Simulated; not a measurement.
Computed with an electronic-structure code on PBE0-D4/def2-TZVP structures; ΔE is electronic, products minus reactants. CBS: MP2 limit from def2 TZ/QZ plus the TZ coupled-cluster correction, frozen cores. Functionals use def2-TZVPP. def2 core potentials past Kr. For Sn outer-core shells are correlated without core-valence functions, which leaves a few kJ/mol of doubt a bond. Each species was taken in one conformer, which may not be the lowest.

Reaction (redistribution): `B[SiH](F)OC` + `N=C[CH2][SnH3]` → `B[SiH](F)CC=N` + `C[O][SnH3]`

CCSD(T)/CBS gives +0.84 eV.

(1) Another level gave +0.85 eV. Which?
A. HF/def2-TZVPP
B. ωB97X-V/def2-TZVPP
C. PBE-D4/def2-TZVPP
D. B2PLYP/def2-TZVPP

Largest T1 diagnostic among the species: 0.013.

Results:

(1) D. B2PLYP 0.85, HF/def2-TZVPP 0.90, ωB97X-V 0.80, PBE-D4 0.74 eV.

From PBE to PBE0 (25 % exact exchange), in def2-TZVPP and without D4, ΔE moves by +0.06 eV.

CCSD(T)/CBS has its own doubt, a few kJ/mol and more with outer-core shells, so smaller differences from it don't rank the levels.

Wall times of runs on species here (9 to 13 atoms): PBE-D4/def2-TZVPP single point (4 runs), 1.9 to 2.9 s each; CCSD(T)/def2-TZVPP single point (4 runs), 66 s to 13 min each. They ran on 2 to 4 threads of Arm Neoverse V1 or Arm Neoverse V2 (where recorded). Some hosts were shared, so the times are rough. The program was a development build.
